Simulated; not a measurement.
Which is lower?

Two relaxed structures of C2H4SSi, closed shell (PBE0-D4/def2-TZVP; forces vanish, vibrations not checked).

A:

Si1  (-0.323, 0.813, -0.365)
C2  (-0.330, -0.957, 0.063)
C3  (-0.325, -2.126, 0.361)
S4  (1.657, 1.599, -0.463)
H5  (-0.880, 1.005, -1.723)
H6  (-1.141, 1.529, 0.642)
H7  (1.924, 1.362, 0.833)
H8  (-0.321, -3.160, 0.621)
(Å)

B:

```
8
angstrom
Si 0.1503 -1.3909 0.5727
C 0.5652 0.2642 -0.1130
C -0.3956 1.1215 -0.4604
S -1.6446 -2.0779 0.8677
H -0.1741 2.1040 -0.8671
H -1.4440 0.8603 -0.3458
H 1.6089 0.5467 -0.2363
H 1.3931 -2.1466 0.8765
```

Computed with an electronic-structure code (basis: def2-TZVPP); correlated methods freeze the cores. B3LYP uses VWN-RPA correlation.

(1) Which structure is lower at CCSD(T), and by how much? (To be estimated.)

No T1 diagnostic of these runs exceeds 0.017.

Results:

(1) Computed: B, by 56.5 kJ/mol (electronic energy, against the other). By their contacts, A is C₂H₄SSi (C#C[SiH2]S) and B is C₂H₄SSi (C=C[SiH]=S).

All methods give the same order:

```csv
method,E(B) − E(A) (kJ/mol)
PBE-D4,-79.3
r2SCAN-D4,-72.6
PBE0-D4,-76.9
B3LYP-D4,-69.3
wB97M-V,-61.8
HF,-48.4
MP2,-51.7
CCSD,-53.1
CCSD(T),-56.5
```

For scale, one of the runs: CCSD(T)/def2-TZVPP, 202 basis functions, launched by `dft run in.yaml --threads 2 --pin off --events-out ev --progress --plain --max-ram 4352MiB`. The run took 43 s on 2 CPU threads of an Intel Xeon Platinum 8223CL (shared host), with 2.4 GiB of host memory at its peak.
